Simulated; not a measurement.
All-electron atom: Ni4+ in [Ne] 3s1 3p6 3d6 4p1 (not the ground configuration).

Method: Dirac Kohn-Sham, PBE, spin-unpolarised, spherical densities, point nucleus; open shells are shared between the two j in proportion to 2j + 1; computed with a radial shooting solver on a logarithmic mesh with Libxc functionals.

Energy parts (eV):
| part | energy |
|---|---|
| total | -41115.662 |
| kinetic | 41782.757 |
| electron-nucleus | -97031.357 |
| Hartree | 15783.254 |
| exchange-correlation | -1650.316 |

Orbitals (lengths in bohr, moments of r in powers of bohr; <r^-3> diverges for s and p1/2):
[
 {"orbital": "1s1/2", "occ.": "2", "eigenvalue (eV)": "-8291.788", "<r^-3>": "-", "<1/r>": "28.09", "small-component weight": "1.02e-02"},
 {"orbital": "2s1/2", "occ.": "2", "eigenvalue (eV)": "-1061.587", "<r^-3>": "-", "<1/r>": "6.100", "small-component weight": "1.91e-03"},
 {"orbital": "2p1/2", "occ.": "2", "eigenvalue (eV)": "-936.3188", "<r^-3>": "-", "<1/r>": "6.052", "small-component weight": "1.89e-03"},
 {"orbital": "2p3/2", "occ.": "4", "eigenvalue (eV)": "-918.8177", "<r^-3>": "607.4", "<1/r>": "5.926", "small-component weight": "1.86e-03"},
 {"orbital": "3s1/2", "occ.": "1", "eigenvalue (eV)": "-184.9086", "<r^-3>": "-", "<1/r>": "1.976", "small-component weight": "4.45e-04"},
 {"orbital": "3p1/2", "occ.": "2", "eigenvalue (eV)": "-146.1132", "<r^-3>": "-", "<1/r>": "1.864", "small-component weight": "4.06e-04"},
 {"orbital": "3p3/2", "occ.": "4", "eigenvalue (eV)": "-143.7133", "<r^-3>": "83.94", "<1/r>": "1.836", "small-component weight": "3.99e-04"},
 {"orbital": "3d3/2", "occ.": "2.4", "eigenvalue (eV)": "-79.6420", "<r^-3>": "9.371", "<1/r>": "1.584", "small-component weight": "3.08e-04"},
 {"orbital": "3d5/2", "occ.": "3.6", "eigenvalue (eV)": "-79.3178", "<r^-3>": "9.194", "<1/r>": "1.577", "small-component weight": "3.07e-04"},
 {"orbital": "4s1/2", "occ.": "0", "eigenvalue (eV)": "-50.7122", "<r^-3>": "-", "<1/r>": "0.7078", "small-component weight": "9.43e-05"},
 {"orbital": "4p1/2", "occ.": "0.333333", "eigenvalue (eV)": "-41.1794", "<r^-3>": "-", "<1/r>": "0.6330", "small-component weight": "7.91e-05"},
 {"orbital": "4p3/2", "occ.": "0.666667", "eigenvalue (eV)": "-40.8390", "<r^-3>": "11.97", "<1/r>": "0.6270", "small-component weight": "7.82e-05"},
 {"orbital": "4d3/2", "occ.": "0", "eigenvalue (eV)": "-27.0849", "<r^-3>": "1.168", "<1/r>": "0.4944", "small-component weight": "5.43e-05"},
 {"orbital": "4d5/2", "occ.": "0", "eigenvalue (eV)": "-27.0445", "<r^-3>": "1.151", "<1/r>": "0.4936", "small-component weight": "5.42e-05"},
 {"orbital": "4f5/2", "occ.": "0", "eigenvalue (eV)": "-17.0885", "<r^-3>": "0.06033", "<1/r>": "0.3275", "small-component weight": "2.30e-05"},
 {"orbital": "4f7/2", "occ.": "0", "eigenvalue (eV)": "-17.0875", "<r^-3>": "0.06029", "<1/r>": "0.3275", "small-component weight": "2.30e-05"},
 {"orbital": "5p1/2", "occ.": "0", "eigenvalue (eV)": "-19.6857", "<r^-3>": "-", "<1/r>": "0.3300", "small-component weight": "3.40e-05"},
 {"orbital": "5p3/2", "occ.": "0", "eigenvalue (eV)": "-19.5661", "<r^-3>": "4.209", "<1/r>": "0.3279", "small-component weight": "3.38e-05"}
]

The highest occupied level is 4p3/2 at -40.839 eV. The configuration is held as typed, so some empty levels lie below it. Summed over all electrons, <r^2> = 14.73 bohr^2, which gives a Langevin (diamagnetic) susceptibility term of -11.7 x 10^-6 cm^3/mol. The density falls to 0.001 e/bohr^3 at r = 3.28 bohr.

Timing: the run behind this needed 0.13 s (wall time) on one thread (processor not recorded).
